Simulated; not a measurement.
Reactions of AlH6N3, SMILES `[NH2][Al]([NH2])[NH2]`.

Gas-phase electronic energies from the program, PBE0-D4/def2-TZVP geometries. CCSD(T)/CBS adds triple-zeta CCSD(T) − MP2 to the extrapolated MP2 energy (def2 sets, frozen cores). This one scheme is used for every species. DFT in def2-TZVPP. Elements past krypton have def2 core potentials. For Br, Ge, Mg, Mo, Se, Zr outer-core shells are correlated without core-valence functions, which leaves a few kJ/mol of doubt a bond. Scalar relativity is left out up to krypton. Each species was taken in one conformer, which may not be the lowest. Close contacts that the SMILES don't draw, and that count in the energies: Se···B 2.31 Å in `BC(O)=[Se]`.

```tsv
reaction	PBE0-D4 (kJ/mol)	HF/CBS(def2) (kJ/mol)	CCSD(T)/CBS(def2) (kJ/mol)
`[NH2][Al]([NH2])[NH2]` + `C[O][Mg][O][SiH3]` → `C[O][Al]([NH2])[NH2]` + `[NH2][Mg][O][SiH3]`	11	16	15
`[NH2][Al]([NH2])[NH2]` + `[F][Zr]([F])([F])[Br]` → `[NH2][Al]([NH2])[Br]` + `[NH2][Zr]([F])([F])[F]`	4	10	7
`[NH2][Al]([NH2])[NH2]` + `[SiH3][O][Zn][O][SiH3]` → `[NH2][Al]([NH2])[O][SiH3]` + `[NH2][Zn][O][SiH3]`	-43	-33	-39
`[NH2][Al]([NH2])[NH2]` + `BC(O)=[Se]` → `[BH2][Al]([NH2])[NH2]` + `NC(O)=[Se]`	111	70	121
`[NH2][Al]([NH2])[NH2]` + `[CH3][Mo](=[NH])(=[NH])[OH]` → `[CH3][Al]([NH2])[NH2]` + `[NH]=[Mo](=[NH])([NH2])[OH]`	7	24	17
`[NH2][Al]([NH2])[NH2]` + `CCCS` → `[NH2][Al]([NH2])[SH]` + `CCCN`	-13	-12	-5
`[NH2][Al]([NH2])[NH2]` + `[F][Ge][Br]` → `[NH2][Al]([NH2])[Br]` + `[NH2][Ge][F]`	-30	-34	-34
`[NH2][Al]([NH2])[NH2]` + `[OH][Mg][O][SiH3]` → `[NH2][Al]([NH2])[O][SiH3]` + `[NH2][Mg][OH]`	17	19	22
`[NH2][Al]([NH2])[NH2]` + `B[Si](O)(F)F` → `[BH2][Al]([NH2])[NH2]` + `N[Si](O)(F)F`	10	11	13
`[NH2][Al]([NH2])[NH2]` + `CO[SiH](O)O` → `[NH2][AlH][NH2]` + `CO[Si](N)(O)O`	2	6	7
```

Largest T1 diagnostic: 0.022, for `[CH3][Mo](=[NH])(=[NH])[OH]`.

Wall times of runs on species here (3 to 13 atoms): PBE0-D4/def2-TZVPP single point (28 runs), 0.6 to 4.8 s each on 2 to 4 threads, plus one NVIDIA H100 GPU for 2 of the runs; PBE0-D4/def2-TZVP vibrational analysis (26 runs), 14 s to 2.9 min each on 2 to 4 threads, plus one NVIDIA H100 GPU for one of the runs. They ran on various AMD EPYC, Arm Neoverse and Intel Xeon processors (where recorded). Some hosts and some GPUs were shared with other jobs. The program was a development build.
